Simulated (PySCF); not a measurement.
An unknown gives this computed stick spectrum. Method: TDDFT CAM-B3LYP/def2-SVPD, vertical, gas phase, core orbitals frozen in the response in PySCF 2.14.0, density-fitted response routines. Geometries: GFN2-xTB, one conformer each.

| state | E (eV) | f | main configurations (H = HOMO, L = LUMO) |
| --- | --- | --- | --- |
| S1 | 5.08 | 0.850 | H→L (97%) |
| S2 | 5.39 | 0.0012 | H-1→L (63%), H-1→L+3 (33%) |
| S3 | 5.81 | 0.0000 | H→L+1 (91%) |
| S4 | 6.32 | 0.0017 | H→L+2 (76%), H→L+4 (15%) |
| S5 | 6.52 | 0.0017 | H→L+3 (93%) |
| S6 | 6.87 | 0.027 | H→L+4 (68%), H→L+2 (14%), H→L+5 (8%) |
| S7 | 7.10 | 0.0086 | H-2→L (88%) |
| S8 | 7.31 | 0.0038 | H→L+5 (42%), H→L+6 (34%), H→L+8 (16%) |

Question: Which candidate is it? All have the formula C6H9NO.
A. `C=C(C)/C=C\NC=O`
B. `CC#C[C@H](C)NC=O`
C. `C=CC(C=C)NC=O`
D. `NC(=O)CC(C=C)=C`

Answer: A. Its S1, at 5.08 eV, is the lowest among the candidates; the nearest of the others has S1 at 5.60 eV. S1 is HOMO→LUMO (97%). Löwdin shares by element: HOMO carbon 56% or more, nitrogen 14% (atoms not listed hold the other 30%); LUMO carbon 60% or more (atoms not listed hold the other 40%). At the same level the other candidates give, for their lowest levels:
- `C=CC(C=C)NC=O`: 5.81 eV (f 0.001); 6.55 eV (f 0.002); 6.81 eV (f 0.327); 6.94 eV (f 0.020); 7.12 eV (f 0.196); T1 4.32 eV; HOMO -8.87, LUMO 0.58 eV
- `CC#C[C@H](C)NC=O`: 5.82 eV (f 0.001); 6.58 eV (f 0.002); 6.81 eV (f 0.011); 6.87 eV (f 0.030); 6.97 eV (f 0.008); T1 5.31 eV; HOMO -8.69, LUMO 1.01 eV
- `C=CC(=C)CC(N)=O`: 5.60 eV (f 0.084); 5.82 eV (f 0.371); 6.27 eV (f 0.053); 6.63 eV (f 0.006); 6.74 eV (f 0.003); T1 3.31 eV; HOMO -8.30, LUMO -0.10 eV

Conformer computed: `[CH2:1]=[C:2]([CH3:3])/[CH:4]=[CH:5]\[NH:6][CH:7]=[O:8]`: C1–C2–C4–C5 180°, C4–C5–N6–C7 180°, C5–N6–C7–O8 0°.
Triplets come from the Tamm–Dancoff approximation.

Timing: 4 timed runs behind this (TDDFT CAM-B3LYP/def2-SVPD; inputs of 17 atoms) took 56 s to 2.2 min of wall time each, on one thread of Arm Neoverse N1 (where recorded). Some hosts were shared, so the times are rough.
